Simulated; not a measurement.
**Nudged elastic band run: BCl₂H₅Si**

Input:

```yaml
crystal:
  periodic: [false, false, false]
  atoms:
    - { symbol: B, position_ang: [-0.064025, 1.267317, -0.489253] }
    - { symbol: H, position_ang: [0.226317, 2.036127, 0.367642] }
    - { symbol: Cl, position_ang: [1.130021, 0.125718, -1.06922] }
    - { symbol: Cl, position_ang: [-1.677042, 1.288319, -1.162257] }
    - { symbol: Si, position_ang: [0.172969, -3.102096, 1.399962] }
    - { symbol: H, position_ang: [-0.440061, -3.294707, 0.066536] }
    - { symbol: H, position_ang: [1.64956, -3.145106, 1.282821] }
    - { symbol: H, position_ang: [-0.281278, -4.177233, 2.314147] }
    - { symbol: H, position_ang: [-0.240762, -1.78814, 1.949423] }
basis:
  gaussian: { orbitals: def2-SVP }
hamiltonian:
  xc: hf
neb:
  order_check: false
  images: 9
  f_tol: 0.05
  max_iterations: 60
  final_atoms:
    - { symbol: B, position_ang: [-0.27006007, -0.78911826, -0.66370747] }
    - { symbol: H, position_ang: [0.8730376, 0.8398528, 2.41295818] }
    - { symbol: Cl, position_ang: [1.05345721, 0.30969399, -1.03821144] }
    - { symbol: Cl, position_ang: [-1.88618713, -0.35058576, -1.21086955] }
    - { symbol: Si, position_ang: [0.0184785, -2.53735672, 0.3565351] }
    - { symbol: H, position_ang: [-0.2429532, -3.66562135, -0.57137462] }
    - { symbol: H, position_ang: [1.40109236, -2.63962449, 0.8768151] }
    - { symbol: H, position_ang: [-0.94544589, -2.61465397, 1.48075192] }
    - { symbol: H, position_ang: [0.47427963, 0.65761276, 3.01690378] }
  initial_path:
    images:
      - { positions_ang: [[-0.064025, 1.267317, -0.489253], [0.226317, 2.036127, 0.367642], [1.130021, 0.125718, -1.06922], [-1.677042, 1.288319, -1.162257], [0.172969, -3.102096, 1.399962], [-0.440061, -3.294707, 0.066536], [1.64956, -3.145106, 1.282821], [-0.281278, -4.177233, 2.314147], [-0.240762, -1.78814, 1.949423]] }
      - { positions_ang: [[-0.0494469, 1.01480393, -0.38934281], [0.18484636, 1.62728328, 0.60415585], [1.22670647, 0.09979994, -1.04144575], [-1.6632164, 1.03643272, -1.11159575], [0.15551578, -2.90868416, 1.26026712], [-0.4957729, -3.22870622, 0.01504727], [1.61337534, -3.0367009, 1.16327979], [-0.31357496, -3.78738122, 2.26316845], [-0.18273379, -1.60664837, 1.89626682]] }
      - { positions_ang: [[-0.0348688, 0.76229086, -0.28943263], [0.14337572, 1.21843956, 0.8406697], [1.32339194, 0.07388188, -1.01367149], [-1.64939081, 0.78454645, -1.0609345], [0.13806256, -2.71527233, 1.12057224], [-0.5514848, -3.16270544, -0.03644145], [1.57719068, -2.9282958, 1.04373857], [-0.34587192, -3.39752944, 2.21218991], [-0.12470557, -1.42515673, 1.84311065]] }
      - { positions_ang: [[-0.0202907, 0.50977779, -0.18952244], [0.10190508, 0.80959583, 1.07718356], [1.42007741, 0.04796381, -0.98589724], [-1.63556521, 0.53266017, -1.01027325], [0.12060934, -2.52186049, 0.98087736], [-0.60719669, -3.09670467, -0.08793018], [1.54100602, -2.8198907, 0.92419736], [-0.37816888, -3.00767766, 2.16121136], [-0.06667736, -1.2436651, 1.78995447]] }
      - { positions_ang: [[-0.00571261, 0.25726473, -0.08961226], [0.06043444, 0.40075211, 1.31369741], [1.51676288, 0.02204575, -0.95812298], [-1.62173961, 0.2807739, -0.95961199], [0.10315612, -2.32844865, 0.84118248], [-0.66290859, -3.03070389, -0.13941891], [1.50482136, -2.7114856, 0.80465615], [-0.41046584, -2.61782589, 2.11023281], [-0.00864915, -1.06217347, 1.73679829]] }
      - { positions_ang: [[0.00886549, 0.00475166, 0.01029793], [0.0189638, -0.00809161, 1.55021126], [1.61344835, -0.00387231, -0.93034873], [-1.60791402, 0.02888762, -0.90895074], [0.0857029, -2.13503681, 0.7014876], [-0.71862049, -2.96470311, -0.19090763], [1.46863671, -2.60308049, 0.68511493], [-0.44276281, -2.22797411, 2.05925427], [0.04937906, -0.88068183, 1.68364211]] }
      - { positions_ang: [[-0.04691962, -0.15402233, -0.12450315], [0.18977856, 0.16149727, 1.72276064], [1.50145012, 0.05884095, -0.95192127], [-1.66356864, -0.04700706, -0.9693345], [0.07225802, -2.21550079, 0.6324971], [-0.62348703, -3.10488676, -0.26700103], [1.45512784, -2.61038929, 0.72345496], [-0.54329942, -2.30531008, 1.9435538], [0.13435918, -0.57302291, 1.95029445]] }
      - { positions_ang: [[-0.10270473, -0.31279631, -0.25930423], [0.36059332, 0.33108615, 1.89531003], [1.38945189, 0.12155421, -0.97349381], [-1.71922326, -0.12290173, -1.02971827], [0.05881314, -2.29596478, 0.5635066], [-0.52835358, -3.24507041, -0.34309443], [1.44161897, -2.61769809, 0.761795], [-0.64383604, -2.38264605, 1.82785333], [0.21933929, -0.26536399, 2.21694678]] }
      - { positions_ang: [[-0.15848984, -0.47157029, -0.39410531], [0.53140808, 0.50067503, 2.06785941], [1.27745367, 0.18426747, -0.99506635], [-1.77487789, -0.19879641, -1.09010203], [0.04536826, -2.37642876, 0.4945161], [-0.43322012, -3.38525406, -0.41918782], [1.4281101, -2.62500689, 0.80013503], [-0.74437266, -2.45998202, 1.71215286], [0.3043194, 0.04229492, 2.48359911]] }
      - { positions_ang: [[-0.21427496, -0.63034428, -0.52890639], [0.70222284, 0.67026391, 2.24040879], [1.16545544, 0.24698073, -1.0166389], [-1.83053251, -0.27469109, -1.15048579], [0.03192338, -2.45689274, 0.4255256], [-0.33808666, -3.52543771, -0.49528122], [1.41460123, -2.63231569, 0.83847506], [-0.84490927, -2.537318, 1.59645239], [0.38929952, 0.34995384, 2.75025144]] }
      - { positions_ang: [[-0.27006007, -0.78911826, -0.66370747], [0.8730376, 0.8398528, 2.41295818], [1.05345721, 0.30969399, -1.03821144], [-1.88618713, -0.35058576, -1.21086955], [0.0184785, -2.53735672, 0.3565351], [-0.2429532, -3.66562135, -0.57137462], [1.40109236, -2.63962449, 0.8768151], [-0.94544589, -2.61465397, 1.48075192], [0.47427963, 0.65761276, 3.01690378]] }
```

Launched with:

```bash
$ dft run input.yaml --threads 1 --pin off --max-ram 2048MiB --backend cpu --events-out ev --progress --plain --runs-dir out
```

Output, in part (warnings, iteration lines):

```
NEB end point (image 0): max|allowed force component| = 2.714e-2 eV/Å (the criterion of neb.relax_end_points is 1.000e-2)
NEB end point (image 10): max|allowed force component| = 2.580e-2 eV/Å (the criterion of neb.relax_end_points is 1.000e-2)
NEB iter   1: max|band force component| = 5.315e0 eV/Å  barrier→ = 6.3957 eV  barrier← = 5.6191 eV  Δτ_max = 0.2000 Å  (379 SCF iters)
NEB iter   2: max|band force component| = 2.936e0 eV/Å  barrier→ = 4.8252 eV  barrier← = 4.0486 eV  Δτ_max = 0.2000 Å  (285 SCF iters)
NEB iter   3: max|band force component| = 2.522e0 eV/Å  barrier→ = 3.2163 eV  barrier← = 2.4397 eV  Δτ_max = 0.2000 Å  (285 SCF iters)
NEB iter   4: max|band force component| = 2.665e0 eV/Å  barrier→ = 2.7937 eV  barrier← = 2.0171 eV  Δτ_max = 0.1035 Å  (286 SCF iters)
NEB iter   5: max|band force component| = 2.074e0 eV/Å  barrier→ = 2.4471 eV  barrier← = 1.6705 eV  Δτ_max = 0.1002 Å  (288 SCF iters)
NEB iter   6: max|band force component| = 1.062e0 eV/Å  barrier→ = 2.0779 eV  barrier← = 1.3013 eV  Δτ_max = 0.0995 Å  (286 SCF iters)
NEB iter   7: max|band force component| = 1.134e0 eV/Å  barrier→ = 1.8353 eV  barrier← = 1.0587 eV  Δτ_max = 0.0504 Å  (285 SCF iters)
NEB iter   8: max|band force component| = 2.214e0 eV/Å  barrier→ = 1.8988 eV  barrier← = 1.1222 eV  CI = image 5  Δτ_max = 0.0998 Å  (290 SCF iters)
NEB iter   9: max|band force component| = 1.658e0 eV/Å  barrier→ = 2.2524 eV  barrier← = 1.4758 eV  CI = image 5  Δτ_max = 0.1986 Å  (287 SCF iters)
NEB iter  10: max|band force component| = 3.363e0 eV/Å  barrier→ = 2.4860 eV  barrier← = 1.7094 eV  CI = image 5  Δτ_max = 0.1006 Å  (290 SCF iters)
NEB iter  11: max|band force component| = 1.895e0 eV/Å  barrier→ = 2.4477 eV  barrier← = 1.6711 eV  CI = image 5  Δτ_max = 0.2000 Å  (284 SCF iters)
NEB iter  12: max|band force component| = 3.528e0 eV/Å  barrier→ = 2.4346 eV  barrier← = 1.6580 eV  CI = image 5  Δτ_max = 0.1010 Å  (281 SCF iters)
NEB iter  13: max|band force component| = 2.063e0 eV/Å  barrier→ = 2.4264 eV  barrier← = 1.6498 eV  CI = image 5  Δτ_max = 0.0502 Å  (277 SCF iters)
NEB iter  14: max|band force component| = 1.461e0 eV/Å  barrier→ = 2.4161 eV  barrier← = 1.6395 eV  CI = image 5  Δτ_max = 0.0999 Å  (279 SCF iters)
NEB iter  15: max|band force component| = 3.902e-1 eV/Å  barrier→ = 2.4025 eV  barrier← = 1.6259 eV  CI = image 5  Δτ_max = 0.1962 Å  (280 SCF iters)
NEB iter  16: max|band force component| = 2.696e0 eV/Å  barrier→ = 2.3914 eV  barrier← = 1.6148 eV  CI = image 5  Δτ_max = 0.1021 Å  (280 SCF iters)
NEB iter  17: max|band force component| = 1.284e0 eV/Å  barrier→ = 2.3763 eV  barrier← = 1.5997 eV  CI = image 5  Δτ_max = 0.2000 Å  (281 SCF iters)
NEB iter  18: max|band force component| = 2.161e0 eV/Å  barrier→ = 2.3674 eV  barrier← = 1.5908 eV  CI = image 5  Δτ_max = 0.0993 Å  (281 SCF iters)
NEB iter  19: max|band force component| = 1.166e0 eV/Å  barrier→ = 2.3640 eV  barrier← = 1.5874 eV  CI = image 5  Δτ_max = 0.0992 Å  (285 SCF iters)
NEB iter  20: max|band force component| = 6.313e-1 eV/Å  barrier→ = 2.3618 eV  barrier← = 1.5852 eV  CI = image 5  Δτ_max = 0.1973 Å  (278 SCF iters)
NEB iter  21: max|band force component| = 6.987e0 eV/Å  barrier→ = 2.3613 eV  barrier← = 1.5847 eV  CI = image 5  Δτ_max = 0.1021 Å  (273 SCF iters)
NEB iter  22: max|band force component| = 2.939e0 eV/Å  barrier→ = 2.3608 eV  barrier← = 1.5842 eV  CI = image 5  Δτ_max = 0.1059 Å  (281 SCF iters)
NEB iter  23: max|band force component| = 1.187e0 eV/Å  barrier→ = 2.3607 eV  barrier← = 1.5841 eV  CI = image 5  Δτ_max = 0.1974 Å  (272 SCF iters)
NEB iter  24: max|band force component| = 2.612e0 eV/Å  barrier→ = 2.3606 eV  barrier← = 1.5840 eV  CI = image 5  Δτ_max = 0.0990 Å  (271 SCF iters)
NEB iter  25: max|band force component| = 5.655e-1 eV/Å  barrier→ = 2.3606 eV  barrier← = 1.5839 eV  CI = image 5  Δτ_max = 0.2000 Å  (264 SCF iters)
NEB iter  26: max|band force component| = 1.662e0 eV/Å  barrier→ = 2.3605 eV  barrier← = 1.5839 eV  CI = image 5  Δτ_max = 0.0995 Å  (260 SCF iters)
NEB iter  27: max|band force component| = 2.569e0 eV/Å  barrier→ = 2.3605 eV  barrier← = 1.5839 eV  CI = image 5  Δτ_max = 0.0497 Å  (253 SCF iters)
NEB iter  28: max|band force component| = 6.685e-1 eV/Å  barrier→ = 2.3605 eV  barrier← = 1.5839 eV  CI = image 5  Δτ_max = 0.0990 Å  (258 SCF iters)
NEB iter  29: max|band force component| = 2.207e0 eV/Å  barrier→ = 2.3605 eV  barrier← = 1.5839 eV  CI = image 5  Δτ_max = 0.0498 Å  (257 SCF iters)
NEB iter  30: max|band force component| = 1.252e0 eV/Å  barrier→ = 2.3605 eV  barrier← = 1.5839 eV  CI = image 5  Δτ_max = 0.0498 Å  (255 SCF iters)
NEB iter  31: max|band force component| = 8.735e-1 eV/Å  barrier→ = 2.3605 eV  barrier← = 1.5839 eV  CI = image 5  Δτ_max = 0.0498 Å  (258 SCF iters)
NEB iter  32: max|band force component| = 3.893e-1 eV/Å  barrier→ = 2.3605 eV  barrier← = 1.5839 eV  CI = image 5  Δτ_max = 0.0993 Å  (249 SCF iters)
NEB iter  33: max|band force component| = 5.808e-1 eV/Å  barrier→ = 2.3605 eV  barrier← = 1.5839 eV  CI = image 5  Δτ_max = 0.0492 Å  (241 SCF iters)
NEB iter  34: max|band force component| = 6.682e-1 eV/Å  barrier→ = 2.3605 eV  barrier← = 1.5839 eV  CI = image 5  Δτ_max = 0.0247 Å  (233 SCF iters)
NEB iter  35: max|band force component| = 3.099e-1 eV/Å  barrier→ = 2.3605 eV  barrier← = 1.5839 eV  CI = image 5  Δτ_max = 0.0491 Å  (233 SCF iters)
NEB iter  36: max|band force component| = 4.826e-1 eV/Å  barrier→ = 2.3605 eV  barrier← = 1.5839 eV  CI = image 5  Δτ_max = 0.0246 Å  (233 SCF iters)
NEB iter  37: max|band force component| = 8.298e-1 eV/Å  barrier→ = 2.3605 eV  barrier← = 1.5839 eV  CI = image 5  Δτ_max = 0.0123 Å  (246 SCF iters)
NEB iter  38: max|band force component| = 5.797e-1 eV/Å  barrier→ = 2.3605 eV  barrier← = 1.5839 eV  CI = image 5  Δτ_max = 0.0246 Å  (240 SCF iters)
NEB iter  39: max|band force component| = 6.221e-1 eV/Å  barrier→ = 2.3605 eV  barrier← = 1.5839 eV  CI = image 5  Δτ_max = 0.0122 Å  (231 SCF iters)
NEB iter  40: max|band force component| = 2.327e-1 eV/Å  barrier→ = 2.3605 eV  barrier← = 1.5839 eV  CI = image 5  Δτ_max = 0.0244 Å  (229 SCF iters)
NEB iter  41: max|band force component| = 1.320e-1 eV/Å  barrier→ = 2.3605 eV  barrier← = 1.5839 eV  CI = image 5  Δτ_max = 0.0246 Å  (218 SCF iters)
NEB iter  42: max|band force component| = 8.877e-1 eV/Å  barrier→ = 2.3605 eV  barrier← = 1.5839 eV  CI = image 5  Δτ_max = 0.0123 Å  (217 SCF iters)
NEB iter  43: max|band force component| = 3.729e-1 eV/Å  barrier→ = 2.3605 eV  barrier← = 1.5839 eV  CI = image 5  Δτ_max = 0.0245 Å  (208 SCF iters)
NEB iter  44: max|band force component| = 1.809e-1 eV/Å  barrier→ = 2.3605 eV  barrier← = 1.5839 eV  CI = image 5  Δτ_max = 0.0475 Å  (211 SCF iters)
NEB iter  45: max|band force component| = 9.637e-1 eV/Å  barrier→ = 2.3605 eV  barrier← = 1.5839 eV  CI = image 5  Δτ_max = 0.0236 Å  (216 SCF iters)
NEB iter  46: max|band force component| = 2.332e-1 eV/Å  barrier→ = 2.3605 eV  barrier← = 1.5839 eV  CI = image 5  Δτ_max = 0.0472 Å  (208 SCF iters)
NEB iter  47: max|band force component| = 1.060e-1 eV/Å  barrier→ = 2.3605 eV  barrier← = 1.5839 eV  CI = image 5  Δτ_max = 0.0942 Å  (208 SCF iters)
NEB iter  48: max|band force component| = 2.601e0 eV/Å  barrier→ = 2.3605 eV  barrier← = 1.5839 eV  CI = image 5  Δτ_max = 0.0464 Å  (223 SCF iters)
NEB iter  49: max|band force component| = 1.656e0 eV/Å  barrier→ = 2.3605 eV  barrier← = 1.5839 eV  CI = image 5  Δτ_max = 0.0948 Å  (220 SCF iters)
NEB iter  50: max|band force component| = 3.762e-1 eV/Å  barrier→ = 2.3605 eV  barrier← = 1.5839 eV  CI = image 5  Δτ_max = 0.1895 Å  (226 SCF iters)
NEB iter  51: max|band force component| = 3.534e-1 eV/Å  barrier→ = 2.3605 eV  barrier← = 1.5839 eV  CI = image 5  Δτ_max = 0.1143 Å  (231 SCF iters)
NEB iter  52: max|band force component| = 7.775e-1 eV/Å  barrier→ = 2.3605 eV  barrier← = 1.5839 eV  CI = image 5  Δτ_max = 0.0580 Å  (224 SCF iters)
NEB iter  53: max|band force component| = 6.115e-1 eV/Å  barrier→ = 2.3605 eV  barrier← = 1.5839 eV  CI = image 5  Δτ_max = 0.0583 Å  (218 SCF iters)
NEB iter  54: max|band force component| = 6.250e-1 eV/Å  barrier→ = 2.3605 eV  barrier← = 1.5839 eV  CI = image 5  Δτ_max = 0.0291 Å  (217 SCF iters)
NEB iter  55: max|band force component| = 2.850e-1 eV/Å  barrier→ = 2.3605 eV  barrier← = 1.5839 eV  CI = image 5  Δτ_max = 0.0290 Å  (218 SCF iters)
NEB iter  56: max|band force component| = 1.152e-1 eV/Å  barrier→ = 2.3605 eV  barrier← = 1.5839 eV  CI = image 5  Δτ_max = 0.0291 Å  (199 SCF iters)
NEB iter  57: max|band force component| = 7.396e-1 eV/Å  barrier→ = 2.3605 eV  barrier← = 1.5839 eV  CI = image 5  Δτ_max = 0.0146 Å  (201 SCF iters)
NEB iter  58: max|band force component| = 3.500e-1 eV/Å  barrier→ = 2.3605 eV  barrier← = 1.5839 eV  CI = image 5  Δτ_max = 0.0291 Å  (206 SCF iters)
NEB iter  59: max|band force component| = 5.967e-1 eV/Å  barrier→ = 2.3605 eV  barrier← = 1.5839 eV  CI = image 5  Δτ_max = 0.0146 Å  (206 SCF iters)
NEB iter  60: max|band force component| = 2.416e-1 eV/Å  barrier→ = 2.3605 eV  barrier← = 1.5839 eV  CI = image 5  Δτ_max = 0.0291 Å  (197 SCF iters)
Error: NEB band did not converge after 60 iterations: max|band force component| = 2.42e-1 eV/Å (threshold 5.0e-2); raise `neb.max_iterations` in a new run, which can start from the last band evaluated (`neb.initial_path`, with `crystal.atoms` and `neb.final_atoms` set to its first and last images), …
```

It did not converge within its limit. The band didn't meet its force threshold, so its energies are provisional: the largest band force was still 0.24 eV/Å, and over the last iterations the top stayed at 2.36 eV. The orbitals stay closed-shell, which can raise the energy where a bond breaks towards radicals; this wasn't checked here.

Final band (atoms are numbered from 1 in the order of the input):

| image | path coordinate (Å) | energy (eV) | B1–H2 (Å) | Si5–H9 (Å) | B1–Si5 (Å) |
| --- | --- | --- | --- | --- | --- |
| 0 | 0.00 | 0.00 | 1.19 | 1.48 | 4.77 |
| 1 | 0.91 | 0.01 | 1.19 | 1.48 | 4.52 |
| 2 | 1.83 | 0.02 | 1.19 | 1.48 | 4.08 |
| 3 | 2.74 | 0.14 | 1.18 | 1.48 | 3.49 |
| 4 | 3.66 | 0.65 | 1.18 | 1.51 | 2.81 |
| 5 | 4.57 | 2.36 | 1.30 | 1.98 | 2.16 |
| 6 | 5.26 | 1.52 | 1.90 | 2.50 | 2.03 |
| 7 | 5.96 | 0.95 | 2.50 | 2.93 | 2.04 |
| 8 | 6.65 | 0.80 | 3.04 | 3.39 | 2.04 |
| 9 | 7.34 | 0.78 | 3.42 | 3.84 | 2.04 |
| 10 | 8.04 | 0.78 | 3.66 | 4.18 | 2.04 |

Run time: 16 min on 1 thread of Arm Neoverse V1 (shared host), peak memory 0.18 GiB.
